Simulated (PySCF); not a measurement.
Species: Ag(CO)(vinyl), C₃H₃AgO (singlet state).
Bonds: Ag1–C2, Ag1–C4, C2–O3, C4–C5. Hydrogens: H6 on C4; H7, H8 on C5.

Method: PySCF 2.14.0, PBE0-D3(BJ)/def2-SVP geometry optimisation, gas phase, def2 core potentials past Kr; density fitting, grid level 1; the optimiser is geomeTRIC in internal coordinates, started from a GFN2-xTB structure.

Step 6: E = -9194.3057 eV
```
atom  x, y, z in Å  |  force x, y, z in eV/Å
Ag1    -0.2269   -0.3507    1.0741   -0.065   0.104   0.180
C2     -0.6646   -0.1789    3.0941   -0.191  -0.117   1.084
O3     -0.8952   -0.1535    4.2073    0.260   0.032  -1.319
C4      0.1958   -0.4790   -0.9365    0.009   0.115   0.017
C5      0.3773    0.5718   -1.7548    0.032  -0.129  -0.125
H6      0.2900   -1.4650   -1.4185   -0.015   0.024   0.050
H7      0.3221    1.6211   -1.4428   -0.032  -0.026   0.133
H8      0.6016    0.4342   -2.8229    0.002  -0.003  -0.020
```

Step 7: E = -9194.3188 eV
```
atom  x, y, z in Å  |  force x, y, z in eV/Å
Ag1    -0.2321   -0.3249    1.0719   -0.033   0.050   0.095
C2     -0.6598   -0.1767    3.0728    0.077  -0.099  -0.271
O3     -0.8852   -0.1602    4.1750   -0.051   0.053   0.202
C4      0.1948   -0.4755   -0.9312    0.012  -0.093  -0.064
C5      0.3794    0.5643   -1.7596   -0.020   0.065   0.100
H6      0.2851   -1.4701   -1.3947   -0.002  -0.005   0.013
H7      0.3122    1.5998   -1.4049    0.022   0.038  -0.096
H8      0.6057    0.4432   -2.8293   -0.005  -0.010   0.020
```

Step 8: E = -9194.3213 eV
```
atom  x, y, z in Å  |  force x, y, z in eV/Å
Ag1    -0.2337   -0.3253    1.0805   -0.014   0.046   0.025
C2     -0.6590   -0.1902    3.0753    0.071  -0.078  -0.271
O3     -0.8869   -0.1670    4.1766   -0.060   0.046   0.256
C4      0.1930   -0.4667   -0.9245    0.000   0.018   0.005
C5      0.3790    0.5692   -1.7582    0.007  -0.014  -0.034
H6      0.2833   -1.4619   -1.3859   -0.001  -0.006   0.003
H7      0.3196    1.6167   -1.4389   -0.005  -0.015   0.026
H8      0.6047    0.4252   -2.8249    0.003   0.003  -0.010
```

Step 9: E = -9194.3222 eV
```
atom  x, y, z in Å  |  force x, y, z in eV/Å
Ag1    -0.2323   -0.3315    1.0838   -0.001   0.040  -0.026
C2     -0.6570   -0.1984    3.0744   -0.008  -0.050   0.091
O3     -0.8895   -0.1579    4.1770    0.013   0.028  -0.080
C4      0.1927   -0.4645   -0.9239    0.003   0.000  -0.007
C5      0.3791    0.5694   -1.7601   -0.001   0.003   0.004
H6      0.2829   -1.4592   -1.3861   -0.004  -0.017   0.009
H7      0.3197    1.6160   -1.4380   -0.002  -0.001   0.008
H8      0.6044    0.4261   -2.8271    0.000  -0.001   0.001
```

Q: Estimate the geometry and energy of step 10. (The exact step hangs on the optimiser's Hessian estimate; all steps are aligned on step 9, rigid shifts and turns removed.)

A: E = -9194.3226 eV, largest force 0.119 eV/Å
```
atom  x, y, z in Å  |  force x, y, z in eV/Å
Ag1    -0.2318   -0.3323    1.0816    0.003   0.011  -0.027
C2     -0.6548   -0.2022    3.0704   -0.019  -0.020   0.115
O3     -0.8894   -0.1493    4.1721    0.018   0.013  -0.089
C4      0.1927   -0.4677   -0.9253   -0.001  -0.001   0.003
C5      0.3785    0.5694   -1.7576    0.001  -0.006  -0.002
H6      0.2827   -1.4633   -1.3867   -0.001   0.005   0.001
H7      0.3175    1.6141   -1.4295    0.000  -0.001  -0.001
H8      0.6045    0.4313   -2.8251    0.000   0.000  -0.002
```

The energy changes by -0.0004 eV. The first-order estimate −F·Δx gives -0.0006 eV and the mean of the old and new forces, exact on a quadratic surface, -0.0004 eV. The step makes an angle of 75° with the force vector and moves no atom by more than 0.010 Å.

What follows is the cost of the whole optimisation. Hardware: one thread, Arm Neoverse V2, no GPU, shared host. Cost: 54 s of wall time.
